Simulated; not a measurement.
# Match the barriers

Saddle point of C2H4FI, closed shell (C₂H₄FI (CC(F)I) → C₂H₃F (C=CF) + HI; bonds formed: I1–H8; bonds broken: I1–C2, C5–H8), PBE0-D4/def2-TZVP structure:

```xyz
8
angstrom
I -2.6420 0.4488 -0.0455
C 0.2639 -0.7561 -0.3043
H -0.0446 -0.9580 -1.3245
F 0.2552 -1.7927 0.4604
C 0.6070 0.4986 0.2081
H 0.9972 1.1936 -0.5317
H 1.0966 0.4960 1.1775
H -0.5333 0.8697 0.3600
```

Basis: def2-TZVPP, with def2-QZVPP for the basis limit; cores frozen in the correlated methods. Filled d shells of the heavier atoms are correlated. Core potentials replace the inner electrons of the atoms past krypton. The def2 sets are not built for correlating such inner shells, so the correlated values are less sure here. Extrapolation: Hartree–Fock as exp(−7.88 √X), correlation as X^−2.97. Four methods, as single points on the PBE0-D4 structures, gave these electronic barriers from the start structure: 1.865, 1.975, 2.362, 2.554 eV.

Question: The methods were, in alphabetical order, HF, MP2, PBE-D4, r2SCAN-D4. Which gave which? (A judgement: the text doesn't fix the answer.)

Answer: Computed: PBE-D4 1.865; r2SCAN-D4 1.975; HF 2.362; MP2 2.554 eV. For comparison, CCSD(T) at an estimated basis limit (MP2 extrapolated from triple and quadruple zeta, plus CCSD(T) − MP2 in triple zeta) gives 2.403 eV.

The T1 diagnostic stays at or below 0.029. The T1 diagnostic is large here, which may signal multireference character or strong orbital relaxation, so CCSD(T) is less sure.

For scale, one of the runs: CCSD(T)/def2-TZVPP, 199 basis functions (an equivalent command: `dft run in.yaml --threads 4`). Hardware: 4 CPU threads, shared host. Wall time 99 s; peak host memory 2.9 GiB.
